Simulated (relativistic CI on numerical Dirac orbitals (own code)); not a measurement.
## Line list: Electric-dipole lines, Md²⁹⁺

Method of calculation: Dirac-Coulomb-Breit CI, separate exchange-only KLI orbitals for each configuration, QED by a radiative potential, unscaled Slater integrals (own radial code, finite nucleus).

Configurations in the expansion (outside the closed core [Kr] 4d10 4f14): 5s²5p⁶5d⁴, 5s²5p⁶5d³5f, 5s²5p⁵5d⁵, 5s²5p⁶5d³6s, 5s²5p⁶5d³5g, 5s5p⁶5d⁵, 5s²5p⁶5d³6p, 5s²5p⁶5d²5f6s, 5s5p⁶5d⁴5f, 5s²5p⁶5d²6s6p, 5s²5p⁶5d³6d, 5s²5p⁶5d²6s², 5s²5p⁶5d5f6s², 5s²5p⁶5d5g6s², 5s²5p⁶5d6s²6p, 5p⁶5d⁶, 5p⁵5d⁷. Double excitations out of closed p, d and f shells are left out; levels of such configurations are missing from the list, as are those of other unlisted configurations, and high levels can miss mixing partners.

```
λ vac (nm)               Lower                   Upper   A (s⁻¹)  log gf  S velocity/length
    6.1337   5s²5p⁶5d⁴ ³P0 [1]  5s²5p⁶5d³5f ³D°1 [148]  4.67e+12    0.90               0.68
    6.6366   5s²5p⁶5d⁴ ⁵D1 [2]  5s²5p⁶5d³5f ⁵S°2 [159]  1.14e+11   -0.42               0.68
    6.6752   5s²5p⁶5d⁴ ⁵D1 [2]    5s²5p⁵5d⁵ ³F°2 [153]  1.33e+11   -0.35               0.67
    6.7145   5s²5p⁶5d⁴ ⁵D1 [2]  5s²5p⁶5d³5f ⁵G°2 [147]  2.16e+11   -0.14               0.66
    6.7526   5s²5p⁶5d⁴ ³F4 [3]  5s²5p⁶5d³5f ³D°3 [164]  1.44e+11   -0.16               0.62
    6.7815   5s²5p⁶5d⁴ ³F4 [3]  5s²5p⁶5d³5f ³F°3 [157]  1.84e+11   -0.05               0.62
    6.8072   5s²5p⁶5d⁴ ³F3 [5]  5s²5p⁶5d³5f ³D°3 [164]  1.30e+11   -0.20               0.63
    6.8376   5s²5p⁶5d⁴ ³F4 [3]    5s²5p⁵5d⁵ ³D°3 [149]  2.46e+11    0.08               0.66
    6.8736   5s²5p⁶5d⁴ ⁵D2 [4]  5s²5p⁶5d³5f ⁵G°2 [147]  1.37e+11   -0.31               0.63
    6.8937   5s²5p⁶5d⁴ ³F3 [5]    5s²5p⁵5d⁵ ³D°3 [149]  9.52e+10   -0.32               0.61
    6.9096   5s²5p⁶5d⁴ ³F3 [5]  5s²5p⁶5d³5f ⁵G°2 [147]  1.30e+11   -0.33               0.59
    6.9537   5s²5p⁶5d⁴ ³F4 [3]  5s²5p⁶5d³5f ⁵G°3 [137]  7.85e+10   -0.40               0.59
    7.1327   5s²5p⁶5d⁴ ³H4 [8]  5s²5p⁶5d³5f ³G°5 [198]  1.93e+11    0.21               0.67
    7.2045  5s²5p⁶5d⁴ ³H5 [10]  5s²5p⁶5d³5f ³G°5 [198]  2.58e+11    0.34               0.62
    7.2293  5s²5p⁶5d⁴ ³H5 [10]    5s²5p⁵5d⁵ ³G°5 [196]  9.73e+10   -0.08               0.61
    7.2503  5s²5p⁶5d⁴ ¹I6 [12]  5s²5p⁶5d³5f ³G°5 [198]  2.46e+11    0.33               0.61
    7.2754  5s²5p⁶5d⁴ ¹I6 [12]    5s²5p⁵5d⁵ ³G°5 [196]  1.35e+11    0.07               0.65
    7.3031  5s²5p⁶5d⁴ ³H5 [10]  5s²5p⁶5d³5f ³K°6 [187]  1.39e+11    0.16               0.67
    7.3317   5s²5p⁶5d⁴ ⁵D1 [2]   5s²5p⁶5d³5f ³P°2 [86]  1.97e+11   -0.10               0.65
    7.3501  5s²5p⁶5d⁴ ¹I6 [12]  5s²5p⁶5d³5f ³K°6 [187]  1.11e+11    0.07               0.65
    7.3600  5s²5p⁶5d⁴ ¹I6 [12]  5s²5p⁶5d³5f ³H°5 [186]  1.88e+11    0.23               0.65
    7.3708   5s²5p⁶5d⁴ ⁵D3 [9]  5s²5p⁶5d³5f ⁵G°4 [171]  8.89e+10   -0.19               0.64
    7.4005  5s²5p⁶5d⁴ ¹I6 [12]  5s²5p⁶5d³5f ³K°7 [180]  1.71e+11    0.32               0.64
    7.4276   5s²5p⁶5d⁴ ³H4 [8]  5s²5p⁶5d³5f ⁵G°5 [166]  7.17e+10   -0.19               0.63
    7.4339  5s²5p⁶5d⁴ ³H5 [10]  5s²5p⁶5d³5f ⁵G°4 [171]  1.52e+11    0.05               0.63
    7.4743   5s²5p⁶5d⁴ ³F3 [5]   5s²5p⁶5d³5f ⁵H°4 [93]  1.16e+11   -0.06               0.61
    7.5033  5s²5p⁶5d⁴ ³F3 [13]  5s²5p⁶5d³5f ³H°4 [173]  9.59e+10   -0.14               0.61
    7.5217   5s²5p⁶5d⁴ ⁵D2 [4]   5s²5p⁶5d³5f ³P°2 [86]  1.11e+11   -0.33               0.64
    7.5354  5s²5p⁶5d⁴ ¹I6 [12]  5s²5p⁶5d³5f ³I°6 [168]  1.19e+11    0.12               0.61
    7.5408   5s²5p⁶5d⁴ ³F4 [3]   5s²5p⁶5d³5f ³H°5 [82]  1.21e+11    0.05               0.63
    7.5552  5s²5p⁶5d⁴ ¹I6 [12]  5s²5p⁶5d³5f ⁵G°5 [166]  1.75e+11    0.22               0.60
    7.6710   5s²5p⁶5d⁴ ³F4 [3]   5s²5p⁶5d³5f ³G°3 [76]  9.89e+10   -0.21               0.64
    7.6757  5s²5p⁶5d⁴ ¹I6 [12]  5s²5p⁶5d³5f ³I°5 [151]  1.31e+11    0.10               0.60
    7.7298   5s²5p⁶5d⁴ ⁵D3 [9]    5s²5p⁵5d⁵ ³P°2 [136]  1.30e+11   -0.23               0.59
    7.7370   5s²5p⁶5d⁴ ⁵D2 [7]    5s²5p⁵5d⁵ ⁵P°1 [131]  2.46e+11   -0.18               0.59
    7.7489   5s²5p⁶5d⁴ ³F3 [5]     5s²5p⁵5d⁵ ³D°2 [75]  2.67e+11    0.08               0.59
    7.7533   5s²5p⁶5d⁴ ⁵D2 [4]     5s²5p⁵5d⁵ ³D°1 [74]  2.58e+11   -0.16               0.56
    7.7646   5s²5p⁶5d⁴ ³F4 [3]     5s²5p⁵5d⁵ ³F°3 [72]  7.59e+10   -0.32               0.54
    7.7803  5s²5p⁶5d⁴ ³H5 [10]    5s²5p⁵5d⁵ ¹G°4 [138]  1.00e+11   -0.09               0.61
    7.7991   5s²5p⁶5d⁴ ³F4 [3]     5s²5p⁵5d⁵ ³F°3 [71]  1.52e+11   -0.01               0.59
    7.8020   5s²5p⁶5d⁴ ³F4 [3]   5s²5p⁶5d³5f ⁵I°4 [70]  1.71e+11    0.15               0.57
    7.8422   5s²5p⁶5d⁴ ⁵D2 [4]     5s²5p⁵5d⁵ ³F°2 [69]  1.00e+11   -0.33               0.56
    7.8641   5s²5p⁶5d⁴ ⁵D1 [2]     5s²5p⁵5d⁵ ⁵F°1 [62]  1.73e+11   -0.32               0.57
    7.9580   5s²5p⁶5d⁴ ³P0 [1]     5s²5p⁵5d⁵ ³D°1 [38]  1.93e+11   -0.26               0.55
    8.0574   5s²5p⁶5d⁴ ³F3 [5]     5s²5p⁵5d⁵ ³G°3 [63]  6.72e+10   -0.34               0.58
```

Terms are leading LS components. Brackets give the number of a level in order of energy, since labels repeat. The list gives strong lines, with weight on those to low levels, among the lowest 200 of 2221 levels, so that lines to higher ones, which can be the strongest, are missing. Levels whose partners in the same complex of configurations lie outside the list can be far off, and so can their lines. Rates are taken at the computed energies, electric ones in the length gauge. A velocity-to-length ratio far from 1 marks an uncertain rate.

At this charge energies of transitions that change n are usually good to better than 1 %, and those within a shell (Δn = 0) to a few per cent. Terms inside the open d or f shell come out 10 to 20 % too wide with unscaled integrals.

LS names give the leading component of a level, which can be under half, so a name can repeat, a term be missing and a line seem to break the LS rules.

The run behind this took 3.6 s (wall time) on one thread of Arm Neoverse N1. The host was shared with other jobs.
